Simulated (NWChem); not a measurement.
```json
[
 {"": "A", "SMILES": "C=C[SiH2]O", "formula": "C2H6OSi", "geometry optimised at": "PBE0/def2-SVP"},
 {"": "B", "SMILES": "O(C)C=C=C", "formula": "C4H6O", "geometry optimised at": "B3LYP/6-31G* (spherical d)"},
 {"": "C", "SMILES": "C=CCC=O", "formula": "C4H6O", "geometry optimised at": "B3LYP/6-31G* (spherical d)"},
 {"": "D", "SMILES": "C1C=C[SiH2]C=1", "formula": "C4H6Si", "geometry optimised at": "PBE0/def2-SVP"}
]
```

Question: Rank by dipole moment, lowest first, as NWChem gives it at M06-2X/def2-SVP. Flexible species stand in one conformer each, which need not be the lowest.

Answer: D (0.52 D), B (1.20 D), A (1.65 D), C (2.59 D)
